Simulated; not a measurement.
Reactions of FH5O3Si2, SMILES `O[Si](O)(F)O[SiH3]`.

Isolated molecules relaxed with PBE0-D4/def2-TZVP; ΔE leaves out vibrations. CCSD(T)/CBS adds triple-zeta CCSD(T) − MP2 to the extrapolated MP2 energy (def2 sets, frozen cores). This one scheme is used for every species. Functionals use def2-TZVPP. B3LYP here is the variant with VWN-RPA as its local correlation; programs differ in this. No spin–orbit coupling; open shells (•) take unrestricted orbitals. For Ge outer-core shells are correlated without core-valence functions, which leaves a few kJ/mol of doubt a bond. Scalar relativity is left out up to krypton. One conformer a species, not always the lowest.

| reaction | CCSD(T)/CBS(def2) (eV) |
| --- | --- |
| `O[Si](O)(F)O[SiH3]` + NH₃ → `N[Si](O)(O)F` + silanol | 0.67 |
| `O[Si](O)(F)O[SiH3]` + `F[CH]([AlH2])[SiH3]` → `F[CH]([SiH3])[AlH][SiH3]` + `O[Si](O)(O)F` | 0.99 |
| `O[Si](O)(F)O[SiH3]` + `CC(C)[O][Ge][Cl]` → `O[Si](F)(Cl)O[SiH3]` + `CC(C)[O][Ge][OH]` | 0.57 |
| `O[Si](O)(F)O[SiH3]` + `[CH3]`• → `O[Si](O)(F)O[SiH2]`• + CH₄ | ? |
| `O[Si](O)(F)O[SiH3]` + `C=C[Si](O)(O)O` → `C=C[Si](O)(O)O[SiH3]` + `O[Si](O)(O)F` | 0.02 |
| `O[Si](O)(F)O[SiH3]` + `N[SiH2]S` → `N[SiH2]S[SiH3]` + `O[Si](O)(O)F` | 0.42 |
| `O[Si](O)(F)O[SiH3]` + `C[Si](C)(P)Cl` → `O[Si](F)(Cl)O[SiH3]` + `C[Si](C)(O)P` | ? |
| `O[Si](O)(F)O[SiH3]` + `F[SiH2][GeH]([F])[Cl]` → `O[Si](O)(F)[SiH2]F` + `[F][GeH]([Cl])[O][SiH3]` | ? |
| `O[Si](O)(F)O[SiH3]` + `CO[SiH3]` → `CO[SiH2][Si](O)(O)F` + silanol | 1.58 |
| `O[Si](O)(F)O[SiH3]` + `BOC[SiH3]` → `[SiH3]BOC[SiH3]` + `O[Si](O)(O)F` | 1.34 |

**Question.** Fill in the missing values. (An estimate is asked.)

**Answer.** The calculation gave: `O[Si](O)(F)O[SiH3]` + `[CH3]`• → `O[Si](O)(F)O[SiH2]`• + CH₄: -0.60 eV; `O[Si](O)(F)O[SiH3]` + `C[Si](C)(P)Cl` → `O[Si](F)(Cl)O[SiH3]` + `C[Si](C)(O)P`: +0.34 eV; `O[Si](O)(F)O[SiH3]` + `F[SiH2][GeH]([F])[Cl]` → `O[Si](O)(F)[SiH2]F` + `[F][GeH]([Cl])[O][SiH3]`: +1.03 eV.

Largest T1 diagnostic: 0.015, for `[SiH3]BOC[SiH3]`.

Wall-clock times of runs on species here (4 to 15 atoms): PBE0-D4/def2-TZVPP single point (26 runs), 0.25 to 11 s each on 2 to 4 threads, plus one NVIDIA H100 GPU for 5 of the runs; PBE0-D4/def2-TZVP vibrational analysis (16 runs), 1.7 s to 4.1 min each on 2 to 4 threads. They ran on various AMD EPYC, Arm Neoverse and Intel Xeon processors (where recorded). Some hosts and some GPUs were shared, and the program was a development build.
